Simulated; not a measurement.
Mt I, configuration [Rn] 5f14 6d7 7s1 7p1 (a chosen configuration; the ground configuration is not known). Calculated with a radial shooting solver on a logarithmic mesh with Libxc functionals: scalar-relativistic Kohn-Sham, SCAN, spin-unpolarised, spherical densities, finite nucleus; meta-GGA in the generalised Kohn-Sham scheme; Fermi nuclear charge, rms radius 6.02 fm (estimated from 0.836 A^(1/3) + 0.57 fm).

Unscreened Slater integrals over Kohn-Sham orbitals (eV).

integral     value
F0(7p,7p)   5.5880
F2(7p,7p)   2.8739
F0(7p,6d)   7.0621
F2(7p,6d)   2.2613
G1(7p,6d)   1.2569
G3(7p,6d)  0.92144
F0(7p,7s)   6.7559
G1(7p,7s)   3.0077
F0(7p,5f)   7.5175
F2(7p,5f)  0.81904
G2(7p,5f)  0.18394
G4(7p,5f)  0.16475
F0(6d,6d)   12.758
F2(6d,6d)   6.6730
F4(6d,6d)   4.4181
F0(6d,7s)   10.590
G2(6d,7s)   3.8841
F0(6d,5f)   16.209
F2(6d,5f)   4.5944
F4(6d,5f)   2.2487
G1(6d,5f)   1.6266
G3(6d,5f)   1.4177
G5(6d,5f)   1.1307
F0(7s,7s)   9.4681
F0(7s,5f)   12.140
G3(7s,5f)  0.51402
F0(5f,5f)   31.749
F2(5f,5f)   16.118
F4(5f,5f)   10.714
F6(5f,5f)   7.9487

Derived for the open shells (J is the average intra-shell exchange parameter used in DFT+U). 6d: Racah B = F2/49 - 5 F4/441 = 0.08609 eV, C = 35 F4/441 = 0.3506 eV, C/B = 4.07, F4/F2 = 0.662, J = (F2 + F4)/14 = 0.7922 eV. 7p: J = F2/5 = 0.5748 eV.

The calculation behind this took 0.17 s on one thread (processor not recorded).
